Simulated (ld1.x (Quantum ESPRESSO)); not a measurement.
## Scattering properties, PAW potential for Ti (Z = 22)

titanium, PAW, made with ld1.x (Quantum ESPRESSO) 7.5 (PBE, scalar-relativistic). Core [Ne], reference 3s2 3p6 3d2 4s2 4p0. Waves: 3s (bound): rcut 1.60, rcutus 1.75 bohr; 4s (bound): rcut 1.60, rcutus 1.75 bohr; 3p (bound): rcut 2.00, rcutus 2.20 bohr; 4p (bound, empty): rcut 2.00, rcutus 2.20 bohr; 3d (bound): rcut 2.20, rcutus 2.90 bohr; 3d channel at 1.45 Ry: rcut 2.20, rcutus 2.90 bohr. Local part: all-electron potential smoothed inside 2.14 bohr (lloc = -2). Core correction: Bessel-smoothed model core inside 1.35 bohr. Augmentation charge: PSQ, radius 1.55 bohr.

The phase is arctan(r·u′/u) with u = r·R(r), unwrapped; energies in Ry, scanned from -7 to 5 Ry. A pole is an energy at which the radial function vanishes at the test radius. The pseudo phase is shifted by a multiple of π to meet the all-electron one at the reference energy, and phase errors are pseudo minus all-electron; the curves can meet again beyond the range given. Levels narrower than the energy grid can be missing from the lists of poles. n/a: not evaluated, since a narrow level or a reset projector energy made the automatic matching unsafe.

Question: For each channel, where are the poles, and over which energies does the pseudopotential scatter like the atom?

Answer:

```csv
channel,radius (bohr),reference energy (Ry),"poles, all-electron","poles, pseudo",unbroken range about the reference energy with phases within 0.05 rad,phase error 1 Ry above the reference energy (rad)
s,3.17,-0.33,0.97,0.97,n/a,n/a
p,3.17,-0.11,"-2.84, 1.69","-2.84, 1.69",the whole range,-0.000
d,3.17,-0.31,"-0.18, 2.93","-0.18, 3.19",below 4.0,+0.035
```

Phases in the s channel:

```tsv
E (Ry)	all-electron	pseudo
-7.00	1.445	1.445
-6.48	1.439	1.439
-5.96	1.433	1.433
-5.44	1.425	1.425
-4.92	1.415	1.415
-4.40	-1.730	-1.730
-3.88	-1.746	-1.746
-3.36	-1.763	-1.763
-2.84	-1.786	-1.786
-2.32	-1.819	-1.819
-1.80	-1.871	-1.871
-1.28	-1.974	-1.974
-0.76	-2.282	-2.282
-0.24	-3.724	-3.724
0.28	-4.494	-4.494
0.80	-4.678	-4.678
1.32	-4.772	-4.772
1.84	-4.852	-4.852
2.36	-4.957	-4.957
2.88	-5.183	-5.185
3.40	-6.145	-6.159
3.92	-7.352	-7.358
4.44	-7.623	-7.626
4.96	-7.725	-7.727
```

The calculation behind this took 1.4 s (wall time) on one thread (processor not recorded).
